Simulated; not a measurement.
Input file for `S/C=[CH]\[GeH3]`:

```yaml
crystal:
  periodic: [false, false, false]
  atoms:
    - {symbol: S, position_ang: [-1.805490, 1.013315, -0.291417]}
    - {symbol: C, position_ang: [-0.071675, 1.225744, -0.395820]}
    - {symbol: C, position_ang: [0.812087, 0.272216, -0.106179]}
    - {symbol: Ge, position_ang: [0.378420, -1.524020, 0.481019]}
    - {symbol: H, position_ang: [-2.137734, 2.255019, -0.669917]}
    - {symbol: H, position_ang: [0.248098, 2.210865, -0.721354]}
    - {symbol: H, position_ang: [1.861790, 0.528486, -0.211722]}
    - {symbol: H, position_ang: [-0.632693, -2.173378, -0.479744]}
    - {symbol: H, position_ang: [-0.238407, -1.502538, 1.890646]}
    - {symbol: H, position_ang: [1.668704, -2.356811, 0.507186]}
basis:
  gaussian: {orbitals: def2-SVP}
correlation: {method: ccsd_t}
```

```sh
$ dft run in.yaml --threads 4 --pin off --events-out ev --progress --plain --max-ram 10444MiB
```

Output of the program, abridged:

```
Functional definition: HF
1076 factors; integrals over basis functions are off by at most 1.4e-3 eV
mean field evaluation 1: about -69431.3701 eV, gradient 2.5e1 eV
mean field evaluation 2: about -69431.4322 eV, gradient 2.5e1 eV
mean field evaluation 4: about -69433.6169 eV, gradient 3.4e0 eV
mean field evaluation 8: about -69433.6682 eV, gradient 7.7e-4 eV
mean field -69433.66815738 eV, -2551.6402409530 hartree, gradient 2.3e-6 eV, S^2 0.000000; 0 other end points of the search recorded, 0 dependent functions left out
16 core orbitals not correlated: weight in the atoms' cores, before any rotation towards them, 1.000 or more for the frozen orbitals, at most 0.000 for the correlated occupied ones
reference -69433.66815738 eV, -2551.6402409530 hartree; 17, 17 occupied and 75, 75 virtual orbitals, 1076 factors
second order -17.31690817 eV of doubles, -0.00000000 eV of singles
cycle   1  -17.80805160 eV  change   -4.9e-1 eV  update   1.0e-1
cycle   2  -18.41168428 eV  change   -6.0e-1 eV  update   3.3e-2
cycle   3  -18.50542177 eV  change   -9.4e-2 eV  update   1.5e-2
cycle   4  -18.50272464 eV  change    2.7e-3 eV  update   3.8e-3
cycle   5  -18.50413607 eV  change   -1.4e-3 eV  update   1.4e-3
cycle   6  -18.50368338 eV  change    4.5e-4 eV  update   3.6e-4
cycle   7  -18.50367270 eV  change    1.1e-5 eV  update   1.3e-4
cycle   8  -18.50368819 eV  change   -1.5e-5 eV  update   4.3e-5
cycle   9  -18.50368327 eV  change    4.9e-6 eV  update   1.7e-5
perturbative correction -0.62877332 eV, -0.0231069934 hartree
Total energy: -69452.80061397 eV, -2552.3433457642 hartree
```

Run time 4.7 s (4 threads of an Intel Xeon on a shared host); peak host memory 0.5 GiB.

The correlation energy is -19.132 eV, 3.3 % of it from (T); the T1 diagnostic reads 0.0112.
